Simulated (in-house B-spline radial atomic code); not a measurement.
Orbital energies and mean radii along the 77-electron series, configuration [Xe] 4f14 5d9. The effective charge is n√(-2ε), a non-relativistic measure. Computed with a B-spline radial code for spherical atoms: Dirac-Hartree-Fock, average of the configuration, finite nuclei.

```
  ion    Z  energy of 5s1/2 (Eh)  mean radius of 5s1/2 (bohr)  energy of 5d5/2 (Eh)  mean radius of 5d5/2 (bohr)  effective charge of 5s1/2
No25+  102               -40.994                      0.53491               -27.075                      0.65717                     45.274
Lr26+  103                     ?                            ?                     ?                            ?                          ?
Rf27+  104               -45.598                      0.51398               -30.424                      0.63039                     47.748
Db28+  105               -47.999                        0.504               -32.161                      0.61787                      48.99
Sg29+  106               -50.468                      0.49431                -33.94                      0.60587                     50.234
Bh30+  107               -53.005                       0.4849               -35.761                      0.59436                     51.481
Hs31+  108                     ?                            ?                     ?                            ?                          ?
Mt32+  109                -58.29                      0.46687               -39.528                      0.57269                     53.986
Ds33+  110               -61.039                      0.45823               -41.474                      0.56247                     55.245
```

(1) Fill in the row of Lr26+.

(2) Fill in the row of Hs31+.

(3) How does the screening of 5s1/2 change?

Answers

(1) energy of 5s1/2 (Eh): -43.263; mean radius of 5s1/2 (bohr): 0.52428; energy of 5d5/2 (Eh): -28.728; mean radius of 5d5/2 (bohr): 0.64348; effective charge of 5s1/2: 46.51.

(2) energy of 5s1/2 (Eh): -55.613; mean radius of 5s1/2 (bohr): 0.47575; energy of 5d5/2 (Eh): -37.624; mean radius of 5d5/2 (bohr): 0.58331; effective charge of 5s1/2: 52.732.

(3) Z less the effective charge goes from 56.73 at Z = 102 to 54.76 at Z = 110.

Timing: 9 timed runs behind this took 0.85 to 2 s of wall time each (median 1 s), on one thread (processor not recorded).
